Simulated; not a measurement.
Reactions of `[CH3][Al]([NH2])[SiH2]F`.

Isolated molecules relaxed with PBE0-D4/def2-TZVP; ΔE leaves out vibrations. CCSD(T)/CBS adds triple-zeta CCSD(T) − MP2 to the extrapolated MP2 energy (def2 sets, frozen cores). This one scheme is used for every species. No spin–orbit coupling; open shells (•) take unrestricted orbitals. For Br outer-core shells are correlated without core-valence functions, which leaves a few kJ/mol of doubt a bond. Scalar relativity is left out up to krypton. Each species was taken in one conformer, which may not be the lowest. Close contacts that the SMILES don't draw, and that count in the energies: Al···F 2.01 Å in `FC[SiH2][NH][AlH2]`.

Order these by ΔE at CCSD(T)/CBS, lowest first. (An estimate is asked.)
A. `[CH3][Al]([NH2])[SiH2]F` + H₂O → `[CH3][Al]([OH])[SiH2]F` + NH₃
B. `[CH3][Al]([NH2])[SiH2]F` + `CO[SiH](O)F` → `[CH3][Al]([OH])[SiH2]F` + `CO[SiH](N)F`
C. `[CH3][Al]([NH2])[SiH2]F` + HBr → `[CH3][Al]([NH2])[Br]` + `F[SiH3]`
D. `[CH3][Al]([NH2])[SiH2]F` → `[CH3][Al][NH2]`• + `F[SiH2]`•
E. `[CH3][Al]([NH2])[SiH2]F` + `O=CO[SiH2][SiH3]` → `F[SiH2]O[SiH2][SiH3]` + `[CH3][Al]([NH2])[CH]=O`
F. `[CH3][Al]([NH2])[SiH2]F` + SiH₄ → `[CH3][Al]([NH2])[SiH2][SiH3]` + H–F
G. `[CH3][Al]([NH2])[SiH2]F` → `FC[SiH2][NH][AlH2]`
H. `[CH3][Al]([NH2])[SiH2]F` + `BOB` → `BO[SiH2]F` + `[BH2][Al]([CH3])[NH2]`

C (-1.87 eV), E (-0.92 eV), A (-0.45 eV), B (+0.03 eV), H (+0.35 eV), F (+1.04 eV), G (+1.67 eV), D (+3.24 eV).

Largest T1 diagnostic: 0.016, for `O=CO[SiH2][SiH3]`.

Wall times of runs on species here (2 to 15 atoms): PBE0-D4/def2-TZVP relaxation (21 runs), 0.76 s to 1.7 min each on 2 to 4 threads, plus one NVIDIA H100 GPU for one of the runs; PBE0-D4/def2-TZVP vibrational analysis (16 runs), 0.8 s to 2.7 min each on 2 to 4 threads. They ran on various AMD EPYC, Arm Neoverse and Intel Xeon processors (where recorded). Some hosts and some GPUs were shared, and the program was a development build.
